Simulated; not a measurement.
Reactions of `[SiH3]N[CH2][GeH3]`.

Computed with an electronic-structure code on PBE0-D4/def2-TZVP structures; ΔE is electronic, products minus reactants. CCSD(T)/CBS adds triple-zeta CCSD(T) − MP2 to the extrapolated MP2 energy (def2 sets, frozen cores). This one scheme is used for every species. Functionals use def2-TZVPP. Elements past krypton have def2 core potentials. For As, Ge, Te outer-core shells are correlated without core-valence functions, which leaves a few kJ/mol of doubt a bond. Scalar relativity is left out up to krypton. One conformer a species, not always the lowest.

| reaction | CCSD(T)/CBS(def2) (kcal/mol) |
| --- | --- |
| `[SiH3]N[CH2][GeH3]` + `[CH3][AlH][SH]` → `[CH3][AlH][S][GeH3]` + `CN[SiH3]` | -16.7 |
| `[SiH3]N[CH2][GeH3]` + `[GeH3][TeH]` → `[GeH3][Te][GeH3]` + `CN[SiH3]` | -22.1 |
| `[SiH3]N[CH2][GeH3]` + arsine → `[SiH3][AsH2]` + `N[CH2][GeH3]` | 3.5 |
| `[SiH3]N[CH2][GeH3]` + `BNC(=O)S` → `O=C(S)[NH][GeH3]` + `BCN[SiH3]` | 18.7 |
| `[SiH3]N[CH2][GeH3]` + `[SiH3]S[SiH2]S` → `[SiH3]S[SiH2]S[SiH3]` + `N[CH2][GeH3]` | ? |
| `[SiH3]N[CH2][GeH3]` + `OC(O)(O)O` → `OC(O)(O)O[SiH3]` + `N[CH2][GeH3]` | ? |
| `[SiH3]N[CH2][GeH3]` + `N[SiH](F)F` → `F[SiH](F)[NH][GeH3]` + `CN[SiH3]` | -7.4 |

Problem. Fill in the missing values. (An estimate is asked.)

Solution. The program gave: `[SiH3]N[CH2][GeH3]` + `[SiH3]S[SiH2]S` → `[SiH3]S[SiH2]S[SiH3]` + `N[CH2][GeH3]`: -6.1 kcal/mol; `[SiH3]N[CH2][GeH3]` + `OC(O)(O)O` → `OC(O)(O)O[SiH3]` + `N[CH2][GeH3]`: -8.5 kcal/mol.

Largest T1 diagnostic: 0.016, for `BNC(=O)S`.

Wall times of runs on species here (4 to 13 atoms): PBE0-D4/def2-TZVPP single point (18 runs), 0.35 to 5.5 s each on 2 to 4 threads, plus one NVIDIA H100 GPU for one of the runs; PBE0-D4/def2-TZVP vibrational analysis (14 runs), 4.7 s to 3.6 min each on 2 to 4 threads. They ran on various AMD EPYC, Arm Neoverse and Intel Xeon processors (where recorded). Some hosts and some GPUs were shared, so the times are rough. The program was a development build.
